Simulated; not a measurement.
Species: Ac73+. Configuration: [Ne] 3s2 3p4. All-electron calculation, non-relativistic Kohn-Sham, PBE, spin-polarised, spherical densities, point nucleus; open shells are filled with parallel spins first (spin-orbit coupling, left out, can overturn this in heavy ions); relativity is left out, which matters for an element this heavy. Program: a radial shooting solver on a logarithmic mesh with Libxc functionals.

Radial electron density D(r) = 4 pi r^2 rho(r):

```
   r/bohr * D(r) (the largest magnitude, 140, reaches the edge; | marks zero)
0.0008699 | *
  0.00108 | *
 0.001351 |   *
 0.001676 |    *
 0.002081 |       *
 0.002582 |          *
 0.003205 |              *
 0.003977 |                   *
 0.004936 |                         *
 0.006176 |                               *
 0.007665 |                                     *
 0.009513 |                                          *
  0.01181 |                                            *
  0.01465 |                                           *
  0.01819 |                                         *
  0.02257 |                                       *
  0.02824 |                                         *
  0.03505 |                                                *
  0.04349 |                                                      *
  0.05398 |                                                     *
    0.067 |                                          *
  0.08315 |                           *
   0.1032 |                   *
   0.1291 |                   *
   0.1602 |                  *
   0.1989 |           *
   0.2468 |   *
   0.3063 |*
   0.3802 *
   0.4718 *
```

D(r) has 3 maxima, at r = 0.0125, 0.0479, 0.142 bohr, and minima at 0.0228, 0.111 bohr, inside which lie 1.99, 10.53 electrons.

Timing: the calculation behind this took 0.07 s of wall time on one thread (processor not recorded).
